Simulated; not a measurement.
Consider the ligand exchange at the Si–C bond: `C[SiH2]C(C)F` + NH₃ → `CC(F)[SiH2]N` + CH₄.

Gas-phase electronic energies from the program, PBE0-D4/def2-TZVP geometries. CCSD(T)/CBS is the MP2 limit (def2-TZVPP, def2-QZVPP) plus CCSD(T) − MP2 in def2-TZVPP, frozen cores. This one scheme is used for every species. DFT in def2-TZVPP. Each species was taken in one conformer, which may not be the lowest.

```json
{"level": "PBE-D4", "ΔE (kJ/mol)": "-45.6"}
{"level": "r2SCAN-D4", "ΔE (kJ/mol)": "-51.5"}
```

Task: What does CCSD(T)/CBS give? (An estimate is asked.)

Result: The calculation gave: -51.0 kJ/mol. The listed levels differ from it by 5.4, -0.5 kJ/mol.

Largest T1 diagnostic among the species: 0.011.

In def2-TZVPP, CCSD(T) changes the Hartree–Fock value by +12.4 kJ/mol (the triples alone add +1.5 kJ/mol) and MP2 changes it by +10.2 kJ/mol.

CCSD(T)/CBS has its own doubt, a few kJ/mol and more with outer-core shells, so smaller differences from it don't rank the levels.

Wall times of runs on species here: CCSD(T)/def2-TZVPP single point (4 runs), 0.55 s to 5 min each. They ran on 2 to 4 threads of various AMD EPYC and Arm Neoverse processors (where recorded). Some shared hosts; development build.
